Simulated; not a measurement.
Reactions of `FB[SiH2]Cl`.

Computed with an electronic-structure code on PBE0-D4/def2-TZVP structures; ΔE is electronic, products minus reactants. CCSD(T)/CBS adds triple-zeta CCSD(T) − MP2 to the extrapolated MP2 energy (def2 sets, frozen cores). This one scheme is used for every species. Double bonds are as drawn, so ΔE can hold a change between cis and trans. DFT in def2-TZVPP. For Br, Ga, Ge, Se outer-core shells are correlated without core-valence functions, which leaves a few kJ/mol of doubt a bond. Scalar relativity is left out up to krypton. One conformer a species, not always the lowest.

```csv
reaction,CCSD(T)/CBS(def2) (kcal/mol)
`FB[SiH2]Cl` + `C[N](C)[Ga]([Br])[Br]` → `Cl[SiH2]BBr` + `C[N](C)[Ga]([F])[Br]`,?
`FB[SiH2]Cl` + `N[SiH2]N` → `N[SiH2]N[SiH2]Cl` + `BF`,-25.1
`FB[SiH2]Cl` + `F[Si](S)(Cl)Cl` → `F[Si](Cl)(Cl)S[SiH2]Cl` + `BF`,?
`FB[SiH2]Cl` + `OBO` → `OBOBF` + `[SiH3]Cl`,-37.0
`FB[SiH2]Cl` + `OCF` → `FBOCF` + `[SiH3]Cl`,-40.5
`FB[SiH2]Cl` + `C=C/C=C\O` → `O/C=C/BF` + `C=C[SiH2]Cl`,?
`FB[SiH2]Cl` + `C[SeH]` → `C[Se]BF` + `[SiH3]Cl`,-25.8
`FB[SiH2]Cl` + `[NH2][GeH2][OH]` → `[NH2][GeH2][O]BF` + `[SiH3]Cl`,-46.8
`FB[SiH2]Cl` + `CN[SiH3]` → `CN([SiH3])[SiH2]Cl` + `BF`,-25.3
`FB[SiH2]Cl` + `C[NH][GeH2][Cl]` → `C[N]([SiH2]Cl)[GeH2][Cl]` + `BF`,-24.2
```

Fill in the missing values. (Estimate.)

The calculation gave: `FB[SiH2]Cl` + `C[N](C)[Ga]([Br])[Br]` → `Cl[SiH2]BBr` + `C[N](C)[Ga]([F])[Br]`: +21.5 kcal/mol; `FB[SiH2]Cl` + `F[Si](S)(Cl)Cl` → `F[Si](Cl)(Cl)S[SiH2]Cl` + `BF`: -23.0 kcal/mol; `FB[SiH2]Cl` + `C=C/C=C\O` → `O/C=C/BF` + `C=C[SiH2]Cl`: -23.4 kcal/mol.

Largest T1 diagnostic: 0.014, for `OBOBF`.

Wall times of runs on species here (4 to 13 atoms): PBE0-D4/def2-TZVPP single point (25 runs), 0.3 to 9 s each on 2 to 4 threads, plus one NVIDIA H100 GPU for 4 of the runs; PBE0-D4/def2-TZVP vibrational analysis (19 runs), 2.1 s to 3.1 min each on 2 to 4 threads, plus one NVIDIA H100 GPU for 2 of the runs. They ran on various AMD EPYC, Arm Neoverse and Intel Xeon processors (where recorded). Some hosts and some GPUs were shared, and the program was a development build.
